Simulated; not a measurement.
Computed with an electronic-structure code on PBE0-D4/def2-TZVP structures; ΔE is electronic, products minus reactants. CBS: MP2 limit from def2 TZ/QZ plus the TZ coupled-cluster correction, frozen cores. This one scheme is used for every species. DFT in def2-TZVPP. B3LYP here is the variant with VWN-RPA as its local correlation; programs differ in this. HSE06 is defined as in plane-wave codes.

Reaction (hydrogenolysis of the Si–Cl bond): `[F][Al]1[CH2][SiH]1Cl` + H₂ → `[F][Al]1[CH2][SiH2]1` + HCl

```
             level  ΔE (kcal/mol)  difference from CCSD(T)/CBS
       LDA (SPW92)           18.9                         -0.3
            PBE-D4           19.9                          0.7
           BLYP-D4           20.1                          0.9
         r2SCAN-D4           20.6                          1.4
            B97M-V           19.2                          0.0
           PBE0-D4           19.1                         -0.1
          B3LYP-D4           19.3                          0.1
        r2SCANh-D4           20.3                          1.1
          BHLYP-D4           18.7                         -0.5
      CAM-B3LYP-D4           18.1                         -1.1
           ωB97X-V           18.4                         -0.8
          PBE-QIDH           19.0                         -0.2
               PBE           18.9                         -0.3
            revPBE           18.5                         -0.7
              BLYP           18.0                         -1.2
            r2SCAN           20.4                          1.2
              PBE0           18.2                         -1.0
             B3LYP           17.6                         -1.6
           r2SCANh           20.0                          0.8
           r2SCAN0           19.5                          0.3
             HSE06           18.3                         -0.9
             BHLYP           17.0                         -2.2
         CAM-B3LYP           17.0                         -2.2
           LC-ωPBE           17.2                         -2.0
RPA@PBE/def2-TZVPP           16.7                         -2.5
       HF/def2-SVP           12.2                         -7.0
      MP2/def2-SVP           16.3                         -2.9
     CCSD/def2-SVP           13.3                         -5.9
  CCSD(T)/def2-SVP           14.0                         -5.2
     HF/def2-TZVPP           15.1                         -4.1
    MP2/def2-TZVPP           20.6                          1.4
SCS-MP2/def2-TZVPP           19.0                         -0.2
   CCSD/def2-TZVPP           16.7                         -2.5
CCSD(T)/def2-TZVPP           17.8                         -1.4
     HF/def2-QZVPP           15.2                         -4.0
    MP2/def2-QZVPP           21.4                          2.2
SCS-MP2/def2-QZVPP           19.8                          0.6
      HF/CBS(def2)           15.2                         -4.0
     MP2/CBS(def2)           22.0                          2.8
    CCSD/CBS(def2)           18.1                         -1.1
       CCSD(T)/CBS           19.2                            0
```

Largest T1 diagnostic among the species: 0.014.

Leaving LDA and LC-ωPBE aside and taking each functional with its dispersion term where it has one, the values spread over 2.6 kcal/mol, from CAM-B3LYP-D4 to r2SCAN-D4. From r2SCAN to r2SCAN0 (25 % exact exchange), in def2-TZVPP and without D4, ΔE moves by −0.9 kcal/mol. The D4 term adds +1.7 kcal/mol with B3LYP and +0.9 kcal/mol with PBE0; it sums over pairs of atoms, weighted by their polarisabilities, and B3LYP, whose exchange is more repulsive, gets the larger term.

CCSD(T)/CBS has its own doubt, a few kJ/mol and more with outer-core shells, so smaller differences from it don't rank the levels.

Wall times of runs on species here (2 to 8 atoms): CCSD(T)/def2-QZVPP single point (2 runs), 0.15 to 0.95 s each; PBE-D4/def2-TZVPP single point (4 runs), 0.1 to 1.7 s each; CAM-B3LYP-D4/def2-TZVPP single point (4 runs), 0.1 to 2.4 s each; LC-wPBE/def2-TZVPP single point (2 runs), 1.6 to 1.7 s each; PBE0-D4/def2-TZVP relaxation (4 runs), 0.15 to 18 s each; PBE0-D4/def2-TZVP vibrational analysis (4 runs), 0.15 to 70 s each. They ran on 2 threads of AMD EPYC 9R45 or Intel Xeon 6975P-C (where recorded). Some hosts were shared, and the program was a development build.
